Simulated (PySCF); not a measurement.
# $^{15}$N shieldings along a series

GIAO PBE0/pcSseg-1 on GFN2-xTB geometries (PySCF, gas phase, non-relativistic):

```csv
SMILES,IAO charge (e) of N,σ(N) (ppm)
C[C@@H]1C[C@H](C#N)/C(=C/F)[SiH2]1,-0.251,-32.1
N#C[C@H]1[SiH2]C[SiH2]/C1=C\F,-0.264,-31.3
N#C[C@H]1CC[SiH2]/C1=C/Cl,-0.249,-31.5
N#C[Si@@H]1CC[SiH2]/C1=C\F,-0.196,-95.7
N#C[C@@H]1[SiH2]CC[SiH2]/C1=C/F,-0.262,-32.5
N#C[C@@H]1CC[SiH2][C@H]1CF,-0.257,-29.2
N#CC1=CC[SiH2]/C1=C\F,-0.239,-54.5
N#C[C@@H]1CC[SiH2]C/C1=C/F,-0.252,-35.1
N#C[C@H]1CC[SiH2]/C1=C/F,-0.252,-31.3
N#C[C@@H]1CC[SiH2]/C(=C/F)[SiH2]1,-0.267,-34.4
```

**Question.** Fit σ(N) as a line in the IAO charge of N. How well does it hold?

**Answer.** σ = -280.0 − 961.0 x, with x in e; correlation -0.95, rms deviation 6.3 ppm, largest 11.0 ppm at `N#C[C@@H]1CC[SiH2]/C(=C/F)[SiH2]1`. A charge says how many electrons sit at the atom, not how easily they circulate, so such a line holds only within like compounds.

**Question.** A further member, `N#C[C@@H]1CC[SiH2]/C1=C\[SiH2]F`, has x = -0.252. What does the line predict, and what does the calculation give?

**Answer.** The line gives -37.8 ppm; the calculation -35.3 ppm, a difference of 2.5 ppm, within the usual scatter of the fit.

Timing: 11 timed runs behind this (PBE0/pcSseg-1 NMR shielding; inputs of 15 to 20 atoms) needed 39 s to 2.1 min of wall time each (median 76 s), on one thread of various Arm Neoverse processors. The hosts were shared, so the times are rough.
